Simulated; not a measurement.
Reaction (substitution at a C–F bond): `FCBCl` + H₂S → `SCBCl` + H–F

Computed with an electronic-structure code on PBE0-D4/def2-TZVP structures; ΔE is electronic, products minus reactants. CBS: MP2 limit from def2 TZ/QZ plus the TZ coupled-cluster correction, frozen cores. This one scheme is used for every species. DFT in def2-TZVPP. B3LYP here is the variant with VWN-RPA as its local correlation; programs differ in this. HSE06 is defined as in plane-wave codes. Each species was taken in one conformer, which may not be the lowest.

```json
{"level": "LDA (SPW92)", "ΔE (kcal/mol)": "-8.9", "difference from CCSD(T)/CBS": "3.2"}
{"level": "PBE-D4", "ΔE (kcal/mol)": "-9.4", "difference from CCSD(T)/CBS": "2.7"}
{"level": "revPBE-D4", "ΔE (kcal/mol)": "-10.4", "difference from CCSD(T)/CBS": "1.7"}
{"level": "BLYP-D4", "ΔE (kcal/mol)": "-7.6", "difference from CCSD(T)/CBS": "4.5"}
{"level": "r2SCAN-D4", "ΔE (kcal/mol)": "-8.6", "difference from CCSD(T)/CBS": "3.5"}
{"level": "B97M-V", "ΔE (kcal/mol)": "-7.4", "difference from CCSD(T)/CBS": "4.7"}
{"level": "B3LYP-D4", "ΔE (kcal/mol)": "-8.2", "difference from CCSD(T)/CBS": "3.9"}
{"level": "r2SCANh-D4", "ΔE (kcal/mol)": "-9.1", "difference from CCSD(T)/CBS": "3.0"}
{"level": "r2SCAN0-D4", "ΔE (kcal/mol)": "-9.8", "difference from CCSD(T)/CBS": "2.3"}
{"level": "HSE06-D4", "ΔE (kcal/mol)": "-10.3", "difference from CCSD(T)/CBS": "1.8"}
{"level": "BHLYP-D4", "ΔE (kcal/mol)": "-8.4", "difference from CCSD(T)/CBS": "3.7"}
{"level": "CAM-B3LYP-D4", "ΔE (kcal/mol)": "-7.3", "difference from CCSD(T)/CBS": "4.8"}
{"level": "ωB97M-V", "ΔE (kcal/mol)": "-9.2", "difference from CCSD(T)/CBS": "2.9"}
{"level": "B2PLYP", "ΔE (kcal/mol)": "-8.9", "difference from CCSD(T)/CBS": "3.2"}
{"level": "PBE-QIDH", "ΔE (kcal/mol)": "-11.6", "difference from CCSD(T)/CBS": "0.5"}
{"level": "PBE", "ΔE (kcal/mol)": "-8.4", "difference from CCSD(T)/CBS": "3.7"}
{"level": "revPBE", "ΔE (kcal/mol)": "-8.0", "difference from CCSD(T)/CBS": "4.1"}
{"level": "BLYP", "ΔE (kcal/mol)": "-5.5", "difference from CCSD(T)/CBS": "6.6"}
{"level": "r2SCAN", "ΔE (kcal/mol)": "-8.4", "difference from CCSD(T)/CBS": "3.7"}
{"level": "PBE0", "ΔE (kcal/mol)": "-9.4", "difference from CCSD(T)/CBS": "2.7"}
{"level": "B3LYP", "ΔE (kcal/mol)": "-6.6", "difference from CCSD(T)/CBS": "5.5"}
{"level": "r2SCANh", "ΔE (kcal/mol)": "-8.8", "difference from CCSD(T)/CBS": "3.3"}
{"level": "r2SCAN0", "ΔE (kcal/mol)": "-9.5", "difference from CCSD(T)/CBS": "2.6"}
{"level": "BHLYP", "ΔE (kcal/mol)": "-7.0", "difference from CCSD(T)/CBS": "5.1"}
{"level": "CAM-B3LYP", "ΔE (kcal/mol)": "-6.4", "difference from CCSD(T)/CBS": "5.7"}
{"level": "LC-ωPBE", "ΔE (kcal/mol)": "-9.1", "difference from CCSD(T)/CBS": "3.0"}
{"level": "RPA@PBE/def2-TZVPP", "ΔE (kcal/mol)": "-9.1", "difference from CCSD(T)/CBS": "3.0"}
{"level": "HF/def2-SVP", "ΔE (kcal/mol)": "-2.8", "difference from CCSD(T)/CBS": "9.3"}
{"level": "MP2/def2-SVP", "ΔE (kcal/mol)": "-8.6", "difference from CCSD(T)/CBS": "3.5"}
{"level": "CCSD/def2-SVP", "ΔE (kcal/mol)": "-5.7", "difference from CCSD(T)/CBS": "6.4"}
{"level": "CCSD(T)/def2-SVP", "ΔE (kcal/mol)": "-6.0", "difference from CCSD(T)/CBS": "6.1"}
{"level": "HF/def2-TZVPP", "ΔE (kcal/mol)": "-6.0", "difference from CCSD(T)/CBS": "6.1"}
{"level": "MP2/def2-TZVPP", "ΔE (kcal/mol)": "-13.7", "difference from CCSD(T)/CBS": "-1.6"}
{"level": "SCS-MP2/def2-TZVPP", "ΔE (kcal/mol)": "-11.4", "difference from CCSD(T)/CBS": "0.7"}
{"level": "CCSD/def2-TZVPP", "ΔE (kcal/mol)": "-10.1", "difference from CCSD(T)/CBS": "2.0"}
{"level": "CCSD(T)/def2-TZVPP", "ΔE (kcal/mol)": "-10.7", "difference from CCSD(T)/CBS": "1.4"}
{"level": "SCS-MP2/def2-QZVPP", "ΔE (kcal/mol)": "-12.3", "difference from CCSD(T)/CBS": "-0.2"}
{"level": "HF/CBS(def2)", "ΔE (kcal/mol)": "-6.1", "difference from CCSD(T)/CBS": "6.0"}
{"level": "MP2/CBS(def2)", "ΔE (kcal/mol)": "-15.1", "difference from CCSD(T)/CBS": "-3.0"}
{"level": "CCSD/CBS(def2)", "ΔE (kcal/mol)": "-11.4", "difference from CCSD(T)/CBS": "0.7"}
{"level": "CCSD(T)/CBS", "ΔE (kcal/mol)": "-12.1", "difference from CCSD(T)/CBS": "0"}
```

Largest T1 diagnostic among the species: 0.012.

At CCSD(T), def2-SVP lies +6.1 kcal/mol from the extrapolated value and def2-TZVPP +1.4 kcal/mol. From r2SCAN to r2SCAN0 (25 % exact exchange), in def2-TZVPP and without D4, ΔE moves by −1.1 kcal/mol. Leaving LDA and LC-ωPBE aside and taking each functional with its dispersion term where it has one, the values spread over 4.3 kcal/mol, from PBE-QIDH to CAM-B3LYP-D4.

CCSD(T)/CBS has its own doubt, a few kJ/mol and more with outer-core shells, so smaller differences from it don't rank the levels.

Wall times of runs on species here (2 to 8 atoms): revPBE-D4/def2-TZVPP single point (4 runs), 0.15 to 3.3 s each; PBE0-D4/def2-TZVPP single point (4 runs), 0.15 to 5 s each; r2SCAN-D4/def2-TZVPP single point (4 runs), 0.45 to 6.5 s each; BHLYP-D4/def2-TZVPP single point (4 runs), 0.2 to 75 s each; wB97M-V/def2-TZVPP single point (4 runs), 0.55 to 17 s each; PBE0-D4/def2-TZVP vibrational analysis (4 runs), 1.2 s to 2.8 min each. They ran on 2 threads of Arm Neoverse V1 or Intel Xeon Platinum 8259CL (where recorded). Some hosts were shared, and the program was a development build.
